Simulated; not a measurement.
Program: an electronic-structure code. Geometries: PBE0-D4/def2-TZVP. ΔE: electronic, gas phase. CCSD(T)/CBS is the MP2 limit (def2-TZVPP, def2-QZVPP) plus CCSD(T) − MP2 in def2-TZVPP, frozen cores. No spin–orbit coupling; open shells (•) take unrestricted orbitals. Elements past krypton have def2 core potentials. For Sn outer-core shells are correlated without core-valence functions, which leaves a few kJ/mol of doubt a bond.

Consider the homolysis of the B–Sn bond: `C[B]([SiH3])[SnH3]` → `C[B][SiH3]`• + `[SnH3]`•.

| species | CCSD(T)/def2-TZVPP energy (Eh) |
| --- | --- |
| `C[B]([SiH3])[SnH3]` | -570.88651 |
| `C[B][SiH3]`• | -355.38016 |
| `[SnH3]`• | -215.39364 |

Work out ΔE.

ΔE = (-355.38016) + (-215.39364) − (-570.88651) = 0.11271 Eh = +295.9 kJ/mol. CCSD(T)/CBS gives +309.3 kJ/mol.

Largest T1 diagnostic among the species: 0.015.

In def2-TZVPP, CCSD(T) changes the Hartree–Fock value by +104.4 kJ/mol (the triples alone add +9.4 kJ/mol) and MP2 changes it by +114.0 kJ/mol; breaking electron pairs costs correlation energy, which Hartree–Fock lacks. The D4 term adds +16.8 kJ/mol with B3LYP and +9.4 kJ/mol with PBE0; it sums over pairs of atoms, weighted by their polarisabilities, and B3LYP, whose exchange is more repulsive, gets the larger term.

B3LYP here is the variant with VWN-RPA as its local correlation; programs differ in this.

Wall times of runs on species here (4 to 13 atoms): PBE0-D4/def2-TZVPP single point (3 runs), 1.1 to 4.2 s each on 2 to 4 threads; CCSD(T)/def2-QZVPP single point, 88 s on 2 threads. The processor was Arm Neoverse V1 (where recorded). Some hosts were shared, so the times are rough. The program was a development build.
